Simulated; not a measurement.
M(CO)(SiH3) with several metals: LC-ωPBE/def2-TZVP single points on relaxed structures, gas phase. Core potentials for Ag, Au, no spin–orbit coupling. Binding counts from free atoms in the multiplicity of their measured ground term, without zero-point energy. Names give formal oxidation states. The structures are stationary points that may keep the symmetry of their start.

```csv
species,atoms,state,geometry,HOMO (eV),LUMO (eV),gap (eV),binding per atom (eV),point group (within 0.1 Å)
Cu(CO)(SiH3) (CH3CuOSi),7,singlet,B3LYP-D4/def2-SVP,-9.16,-0.20,8.96,3.50,C3v
Ag(CO)(SiH3) (CH3AgOSi),7,singlet,PBE0-D4/def2-SVP,-8.82,-0.22,8.59,3.40,C3v
Au(CO)(SiH3) (CH3AuOSi),7,singlet,PBE-D4/def2-SVP,-9.79,-0.26,9.54,3.54,–
```

The gap (eV) runs from 8.59 (Ag(CO)(SiH3)) to 9.54 (Au(CO)(SiH3)).

Time and hardware: 9 of the runs behind this (inputs of 7 atoms) took 0.95 to 28 s of wall time each (median 1.6 s), on 4 threads of various Arm Neoverse and Intel Xeon processors. The hosts were shared with other jobs. The program was a development build.
